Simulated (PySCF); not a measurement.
Atomic charges by several schemes

C3H12OSi3.
SMILES with atom numbers: `[CH3:1][C:2](=[O:3])[Si:4]([CH3:5])([SiH3:6])[SiH3:7]` (hydrogens: H8, H9, H10 on C1; H11, H12, H13 on C5; H14, H15, H16 on Si6; H17, H18, H19 on Si7)

Geometry (GFN2-xTB, Å), atoms numbered from 1 in this order:
```xyz
19
C3H12OSi3 angstrom
C      2.2922   -0.2653   -0.9196
C      1.5126   -0.4104    0.3637
O      2.0283   -0.8032    1.3860
Si    -0.3727    0.0311    0.3092
C     -0.9082    0.0837    2.1432
Si    -0.6022    2.1514   -0.6436
Si    -1.3942   -1.7807   -0.7571
H      2.3721    0.7944   -1.1558
H      3.2896   -0.6892   -0.8228
H      1.7575   -0.7511   -1.7325
H     -0.6722   -0.8510    2.6451
H     -1.9778    0.2539    2.2396
H     -0.3965    0.8759    2.6841
H     -2.0088    2.5585   -0.6924
H      0.1162    3.2195    0.0599
H     -0.1141    2.1786   -2.0274
H     -2.8455   -1.5924   -0.8385
H     -1.1717   -3.0762   -0.1103
H     -0.9142   -1.9183   -2.1381
```

Density: PBE0/pcSseg-1 (PySCF); schemes: Mulliken, IAO, Hirshfeld and ESP-fitted. Geometry: GFN2-xTB, one conformer, isolated molecule.

Tabulate the Mulliken, IAO, Hirshfeld and ESP-fitted charges.

In e; atoms taken as equivalent share a row and are averaged (×n: the atom named and its like, n in all):

```
       atom                       environment  Mulliken     IAO  Hirshfeld  ESP-fitted
         C1  methyl carbon next to a carbonyl    -0.258  -0.474     -0.129      -0.533
         C2                   carbonyl carbon    -0.026  +0.172     +0.084      +0.555
         O3                   carbonyl oxygen    -0.340  -0.385     -0.218      -0.471
        Si4           four-coordinate silicon    +0.117  +0.397     +0.205      +0.175
         C5                  Si-methyl carbon    -0.572  -0.682     -0.210      -0.616
    Si6/Si7                      SiH3 silicon    +0.265  +0.286     +0.210      +0.184
  H8/H9/H10                   methyl hydrogen    +0.143  +0.162     +0.052      +0.143
H11/H12/H13                   methyl hydrogen    +0.149  +0.160     +0.043      +0.166
   H14 (×6)                     Si–H hydrogen    -0.055  -0.094     -0.073      -0.068
```

Mean size of the charges over all atoms: IAO 0.222 e, ESP-fitted 0.213 e, Mulliken 0.160 e, Hirshfeld 0.105 e. Each set sums to the total charge, 0, to within 0.001 e. The ESP scheme is a least-squares fit of atom-centred charges to the potential on four shells outside the van der Waals surface, with the total charge fixed.

Some averages cover members that differ in this geometry: Si6/Si7, Mulliken +0.242 to +0.289; H14 (×6), ESP-fitted -0.088 to -0.050; H8/H9/H10, ESP-fitted +0.129 to +0.157 e.

Lowest charge. The schemes don't all agree: Mulliken C5 (-0.572); IAO C5 (-0.682); Hirshfeld O3 (-0.218); ESP-fitted C5 (-0.616).

Highest charge. The schemes don't all agree: Mulliken Si6/Si7 (+0.265); IAO Si4 (+0.397); Hirshfeld Si6/Si7 (+0.210); ESP-fitted C2 (+0.555).

How many electrons does the Mulliken scheme count on C1?

Z − q = 6 − (-0.258) = 6.258.

Sum the charges by element, for elements with more than one atom.

```tsv
element	atoms	Mulliken	IAO	Hirshfeld	ESP-fitted
C	3	-0.856	-0.984	-0.255	-0.594
Si	3	+0.647	+0.968	+0.626	+0.543
H	12	+0.548	+0.401	-0.153	+0.522
```

How closely do the schemes follow one another over all atoms?

Correlation coefficient and root-mean-square difference: Mulliken with IAO 0.95, 0.100 e; IAO with Hirshfeld 0.93, 0.163 e; IAO with ESP-fitted 0.92, 0.112 e; Mulliken with Hirshfeld 0.88, 0.115 e; Mulliken with ESP-fitted 0.84, 0.154 e; Hirshfeld with ESP-fitted 0.82, 0.190 e.

These values come from a run that also computed NMR shieldings. Hardware: an Arm Neoverse V1 with one thread (shared host). Cost: 44 s (with the writing of density and orbital grids), 0.89 GiB resident at most.
